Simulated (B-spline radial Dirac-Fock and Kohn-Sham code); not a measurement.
P⁺: photoemission with 102 eV photons

System: phosphorus as P⁺ in the configuration [Ne] 3s2 3p2.

The computed values come from a radial atomic solver: independent-particle photoionisation in a Dirac-Hartree-Slater potential with a Latter tail, all multipoles, thresholds from Dirac-Fock ΔSCF. The asymmetry parameter β is from the dipole term alone. Kinetic energies are from the vacuum level. Open shells are spread statistically over j, without multiplet splitting.

The last column is dσ/dΩ = σ/(4π) · [1 + β P₂(cos θ)] at θ = 90° from the polarisation vector of linearly polarised light.

```
subshell  electrons  binding (eV)  kinetic (eV)  σ (kb)     β  dσ/dΩ (kb/sr)
      3s          2         27.63         74.37     217  2.00            ≈ 0
   3p1/2       0.67         18.50         83.50    84.5  1.52           1.62
   3p3/2       1.33         18.44         83.56     169  1.52           3.24
```

Branching ratios of the spin-orbit partners (statistical value in brackets): 3p 2.00 (2.00).

At such low photon energies correlation between channels can change these cross sections by tens of per cent.

Run: 1.6 s of CPU time on 1 thread of Intel(R) Xeon(R) 6975P-C (shared host), peak memory 0.33 GiB.
